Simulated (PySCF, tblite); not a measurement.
Isomers of C8H10P2. Level: GFN2-xTB in tblite, geometry and Hessian alike; calculated harmonic values, unscaled, isolated species. Against measured fundamentals such values can be off by several per cent, at times by over 20. Modes of hydrogen on phosphorus can be 10 to 20 % off. One conformer each.

Electronic energies: PBE0/pcSseg-1 single points on the GFN2-xTB geometries (PySCF, gas phase).

```json
{"SMILES": "Cc1cpc(C2CC2)cp1", "electronic energy, lowest = 0 (kJ/mol)": "165.5"}
{"SMILES": "PP1CCc2ccccc21", "electronic energy, lowest = 0 (kJ/mol)": "0.0"}
{"SMILES": "PP1Cc2ccccc2C1", "electronic energy, lowest = 0 (kJ/mol)": "1.6"}
{"SMILES": "Cc1cpcpc1C1CC1", "electronic energy, lowest = 0 (kJ/mol)": "160.2"}
{"SMILES": "Cc1pcpcc1C1CC1", "electronic energy, lowest = 0 (kJ/mol)": "160.7"}
{"SMILES": "Cc1cpc(C2CC2)pc1", "electronic energy, lowest = 0 (kJ/mol)": "157.9"}
{"SMILES": "Cc1pccpc1C1CC1", "electronic energy, lowest = 0 (kJ/mol)": "171.7"}
```

How do GFN2-xTB zero-point energies change the relative energies?

```json
{"SMILES": "PP1CCc2ccccc21", "ZPE (kJ/mol)": "397.5", "of it from modes above 1550 cm⁻¹": "190.5", "electronic (kJ/mol)": "0.0", "with ZPE, lowest = 0 (kJ/mol)": "0.4", "lowest mode (cm⁻¹)": "77", "rings": "2"}
{"SMILES": "PP1Cc2ccccc2C1", "ZPE (kJ/mol)": "395.5", "of it from modes above 1550 cm⁻¹": "190.3", "electronic (kJ/mol)": "1.6", "with ZPE, lowest = 0 (kJ/mol)": "0.0", "lowest mode (cm⁻¹)": "52", "rings": "2"}
{"SMILES": "Cc1cpc(C2CC2)pc1", "ZPE (kJ/mol)": "405.4", "of it from modes above 1550 cm⁻¹": "181.9", "electronic (kJ/mol)": "157.9", "with ZPE, lowest = 0 (kJ/mol)": "166.1", "lowest mode (cm⁻¹)": "8", "rings": "2"}
{"SMILES": "Cc1cpcpc1C1CC1", "ZPE (kJ/mol)": "406.7", "of it from modes above 1550 cm⁻¹": "182.1", "electronic (kJ/mol)": "160.2", "with ZPE, lowest = 0 (kJ/mol)": "169.8", "lowest mode (cm⁻¹)": "40", "rings": "2"}
{"SMILES": "Cc1pcpcc1C1CC1", "ZPE (kJ/mol)": "406.9", "of it from modes above 1550 cm⁻¹": "181.9", "electronic (kJ/mol)": "160.7", "with ZPE, lowest = 0 (kJ/mol)": "170.4", "lowest mode (cm⁻¹)": "67", "rings": "2"}
{"SMILES": "Cc1cpc(C2CC2)cp1", "ZPE (kJ/mol)": "405.2", "of it from modes above 1550 cm⁻¹": "181.3", "electronic (kJ/mol)": "165.5", "with ZPE, lowest = 0 (kJ/mol)": "173.6", "lowest mode (cm⁻¹)": "47", "rings": "2"}
{"SMILES": "Cc1pccpc1C1CC1", "ZPE (kJ/mol)": "406.0", "of it from modes above 1550 cm⁻¹": "181.6", "electronic (kJ/mol)": "171.7", "with ZPE, lowest = 0 (kJ/mol)": "180.5", "lowest mode (cm⁻¹)": "50", "rings": "2"}
```

The zero-point energies span 11.4 kJ/mol, from `PP1Cc2ccccc2C1` to `Cc1pcpcc1C1CC1`. With it `PP1Cc2ccccc2C1` becomes the lowest.

And how do the electronic energies of GFN2-xTB itself compare?

`PP1CCc2ccccc21` 2.2; `PP1Cc2ccccc2C1` 0.0; `Cc1cpc(C2CC2)pc1` 204.1; `Cc1cpcpc1C1CC1` 212.2; `Cc1pcpcc1C1CC1` 216.7; `Cc1cpc(C2CC2)cp1` 202.5; `Cc1pccpc1C1CC1` 214.6 kJ/mol, lowest = 0. Against the energies above, taken from the same isomer `PP1CCc2ccccc21`, the largest difference is 53.8 kJ/mol.

What do entropy and thermal enthalpy add at 298.15 K and 1 bar (rigid rotor, harmonic oscillator, one conformer each)?

```tsv
SMILES	point group	symmetry number	S (J/(mol K))	H − H(0) (kJ/mol)	ZPE + H − H(0) − TS (kJ/mol)
PP1CCc2ccccc21	C1	1	408.3	28.45	304.3
PP1Cc2ccccc2C1	Cs	1	408.3	28.33	302.1
Cc1cpcpc1C1CC1	C1	1	421.9	29.60	310.6
Cc1pcpcc1C1CC1	C1	1	417.6	29.47	311.8
Cc1pccpc1C1CC1	C1	1	420.6	29.70	310.3
```

Not tabulated: `Cc1cpc(C2CC2)pc1` (lowest mode only 8 cm⁻¹); `Cc1cpc(C2CC2)cp1` (point group not settled).

Wall times with 20 atoms in the input, where recorded: PBE0/pcSseg-1 NMR shielding in PySCF (7 runs), 36 s to 2.6 min each. They ran on one thread of Arm Neoverse V2 (where recorded). Some hosts were shared, so the times are rough.
